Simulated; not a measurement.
Lr XXIX, configuration [Xe] 4f14 5d7. Calculated with a radial shooting solver on a logarithmic mesh with Libxc functionals: Dirac Kohn-Sham, BLYP, spin-unpolarised, spherical densities, finite nucleus; open shells fill j = l - 1/2 first; Fermi nuclear charge, rms radius 5.95 fm (estimated from 0.836 A^(1/3) + 0.57 fm).

Normalised radial functions P(r) = r R(r) (large component), r in bohr:

r	5p3/2	5d3/2	5d5/2
0.0008493	0.0040	0.0001	0.0000
0.000973	0.0051	0.0002	0.0000
0.001115	0.0065	0.0002	0.0000
0.001277	0.0083	0.0003	0.0001
0.001475	0.0107	0.0004	0.0001
0.00169	0.0136	0.0005	0.0001
0.001936	0.0173	0.0007	0.0002
0.002218	0.0219	0.0010	0.0003
0.002541	0.0277	0.0013	0.0004
0.002935	0.0354	0.0018	0.0007
0.003362	0.0445	0.0024	0.0010
0.003852	0.0558	0.0032	0.0014
0.004413	0.0696	0.0044	0.0021
0.005097	0.0876	0.0061	0.0031
0.005839	0.1082	0.0083	0.0045
0.00669	0.1329	0.0113	0.0064
0.007665	0.1621	0.0154	0.0093
0.008781	0.1959	0.0210	0.0132
0.01014	0.2370	0.0290	0.0192
0.01162	0.2804	0.0394	0.0271
0.01331	0.3272	0.0532	0.0381
0.01525	0.3756	0.0715	0.0530
0.01747	0.4228	0.0954	0.0730
0.02018	0.4670	0.1283	0.1012
0.02312	0.4973	0.1679	0.1362
0.02649	0.5094	0.2169	0.1805
0.03035	0.4955	0.2760	0.2352
0.03477	0.4475	0.3446	0.3006
0.04015	0.3521	0.4255	0.3801
0.046	0.2168	0.5050	0.4611
0.0527	0.0407	0.5798	0.5414
0.06038	-0.1642	0.6386	0.6106
0.06917	-0.3751	0.6672	0.6549
0.07989	-0.5677	0.6458	0.6559
0.09153	-0.6779	0.5603	0.5953
0.1049	-0.6779	0.4004	0.4612
0.1201	-0.5406	0.1666	0.2496
0.1376	-0.2657	-0.1244	-0.0278
0.159	0.1343	-0.4537	-0.3580
0.1821	0.5343	-0.7266	-0.6498
0.2086	0.8497	-0.8963	-0.8560
0.239	0.9761	-0.9036	-0.9129
0.2739	0.8444	-0.7148	-0.7777
0.3163	0.4215	-0.3109	-0.4216
0.3624	-0.1648	0.2029	0.0672
0.4151	-0.7914	0.7453	0.6116
0.4756	-1.3012	1.2025	1.0973
0.5493	-1.5805	1.4871	1.4316
0.6293	-1.5564	1.5187	1.5139
0.721	-1.3046	1.3401	1.3754
0.826	-0.9378	1.0285	1.0842
0.9464	-0.5760	0.6839	0.7399
1.093	-0.2863	0.3756	0.4179
1.252	-0.1226	0.1796	0.2055
1.435	-0.0429	0.0715	0.0843
1.644	-0.0119	0.0229	0.0279
1.883	-0.0025	0.0057	0.0071
2.175	-0.0003	0.0010	0.0012
2.491	0.0000	0.0001	0.0002
2.854	0.0000	0.0000	0.0000

5p3/2: eigenvalue -989.76 eV, 3 radial nodes at r = 0.0542, 0.152, 0.350 bohr, <r> = 0.592 bohr, 90 % of the charge inside 0.830 bohr. 5d3/2: eigenvalue -856.58 eV, 2 radial nodes at r = 0.130, 0.344 bohr, <r> = 0.616 bohr, 90 % of the charge inside 0.874 bohr. 5d5/2: eigenvalue -833.80 eV, 2 radial nodes at r = 0.136, 0.356 bohr, <r> = 0.633 bohr, 90 % of the charge inside 0.897 bohr.

The calculation behind this needed 0.16 s (wall time) on one thread (processor not recorded).
